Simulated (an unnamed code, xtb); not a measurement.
One start, two levels: C2H8F2Si2 (intended: SMILES C[Si](C)(F)[SiH2]F), torsions set: F4-Si2-Si5-F6 = 180 deg, H7-C1-Si2-Si5 = 60 deg, Si5-Si2-C3-H10 = 60 deg.

```xyz
14

C     -1.3049    -0.5623     1.1454
Si    -0.2073    -0.3899    -0.3542
C      1.4946    -1.0470     0.0393
F     -0.8655    -1.2623    -1.6381
Si    -0.0564     1.7649    -0.9169
F      0.6021     2.6349     0.3686
H     -2.3150    -0.1684     0.9111
H     -1.3806    -1.6326     1.4267
H     -0.8703     0.0122     1.9892
H      1.9263    -0.4723     0.8842
H      1.4214    -2.1179     0.3194
H      2.1467    -0.9414    -0.8520
H      0.8073     1.9011    -2.0988
H     -1.3986     2.2808    -1.2237
```
Charge 0, spin multiplicity 1.

With GFN2-xTB in xtb the first stationary point (minimum) lies 41.73 kJ/mol below the start; the intended bonds are there; point group Cs.

What does PBE0/def2-TZVP, restricted (unnamed code) give from the same start?

The same connectivity: the first stationary point (minimum) lies 33.51 kJ/mol below the start; the intended bonds are there; point group Cs.
Distances (Å): C1–Si2 1.862, C1–H7 1.092, C1–H8 1.094, C1–H9 1.094, Si2–C3 1.862, Si2–F4 1.615, Si2–Si5 2.360, C3–H10 1.094, C3–H11 1.094, C3–H12 1.092, Si5–F6 1.613, Si5–H13 1.488, Si5–H14 1.488; angles (°): Si2–C1–H7 111.3, Si2–C1–H8 110.7, Si2–C1–H9 110.4, H7–C1–H8 108.2, H7–C1–H9 108.0, H8–C1–H9 108.1, C1–Si2–C3 111.8, C1–Si2–F4 108.1, C1–Si2–Si5 111.5, C3–Si2–F4 108.1, C3–Si2–Si5 111.5, F4–Si2–Si5 105.6, Si2–C3–H10 110.4, Si2–C3–H11 110.7 (the first ones only).  Bonds are judged by distance (1.2 times the sum of covalent radii, 1.32 for bridging hydrogen, 1.5 where pieces are held stiffly; atoms across a flat four-ring of two O, N, S or halogen bridges, and doubly bridged s-block atoms, are not joined).
